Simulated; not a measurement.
Born–Oppenheimer molecular dynamics of ClF₂HSi (5 atoms, charge 0, multiplicity 1). It starts from a relaxed structure.

Method: RKS PBE/def2-SVP.

* ensemble: NVT, Nosé–Hoover chain
* time step: 0.5 fs
* steps asked: 250
* set temperature: 500 K
* thermostat: time constant 100 fs, chain length 3 (defaults)
* seed: 831677

First frame:

```xyz
5
Properties=species:S:1:pos:R:3
Si 0.006 0.030 -0.020
F -0.021 0.014 1.599
H 1.409 0.000 -0.497
Cl -0.995 1.688 -0.682
F -0.775 -1.292 -0.535
```

Task: What does the run give?

Result: The run went to its last step.

```yaml
steps_done: 250
time_covered: 125 fs
mean_temperature_over_the_second_half: 315 K
spread_of_the_potential_energy_over_the_second_half: 6.0 meV per atom
mean_potential_energy_of_the_second_half_above_the_start: 25.4 meV per atom
```

The conserved energy stayed within 0.06 meV per atom of its start (net change 0.057 meV per atom), so the integration is sound. The mean temperature of the second half is 37 % below the set value. A run of 0.12 ps of so small a system gives no equilibrium averages.

Task: What happens to the structure?

Result: The same pairs are bonded in the first frame and the last. Pairs count as bonded within 1.25 times the sum of covalent radii (0.12 Å more for H–H). This is one draw of velocities; another would differ in detail.

Task: How do temperature and energy run in time?

Result: 
| time (fs) | T (K) | potential energy less start (eV) | conserved less start (meV/atom) |
| --- | --- | --- | --- |
| 0 | 500 | 0.000 | 0.00 |
| 6 | 205 | 0.115 | 0.04 |
| 12 | 97 | 0.157 | 0.05 |
| 18 | 388 | 0.045 | 0.00 |
| 24 | 273 | 0.091 | 0.02 |
| 30 | 124 | 0.150 | 0.05 |
| 36 | 327 | 0.073 | 0.02 |
| 42 | 297 | 0.088 | 0.02 |
| 48 | 97 | 0.167 | 0.04 |
| 54 | 278 | 0.099 | 0.03 |
| 60 | 426 | 0.047 | 0.01 |
| 66 | 242 | 0.124 | 0.04 |
| 72 | 227 | 0.134 | 0.04 |
| 78 | 363 | 0.087 | 0.02 |
| 84 | 290 | 0.122 | 0.03 |
| 90 | 350 | 0.106 | 0.03 |
| 96 | 361 | 0.111 | 0.03 |
| 102 | 215 | 0.175 | 0.05 |
| 108 | 242 | 0.170 | 0.05 |
| 114 | 463 | 0.094 | 0.02 |
| 120 | 393 | 0.135 | 0.03 |

The run took 2.5 min on 1 thread of AMD EPYC 9R45 96-Core Processor (Zen 5) (shared host), peak memory 0.12 GiB.
